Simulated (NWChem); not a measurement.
```json
[
 {"": "A", "SMILES": "F[Si]Br", "formula": "SiBrF, singlet", "geometry optimised at": "PBE0/def2-SVP"},
 {"": "B", "SMILES": "Br[Si]Br", "formula": "SiBr2, singlet", "geometry optimised at": "PBE0/def2-SVP"},
 {"": "C", "SMILES": "[SiH]Br", "formula": "SiHBr, singlet", "geometry optimised at": "PBE0/def2-SVP"},
 {"": "D", "SMILES": "[O]=[Zr]=[O]", "formula": "ZrO2", "geometry optimised at": "PBE0/def2-SVP"}
]
```

Task: Rank by static isotropic polarisability, lowest first, as NWChem gives it at CAM-B3LYP/def2-SVPD; def2 core potentials past Kr.

Result: D (38.9 bohr³), A (51.4 bohr³), C (54.1 bohr³), B (74.6 bohr³)
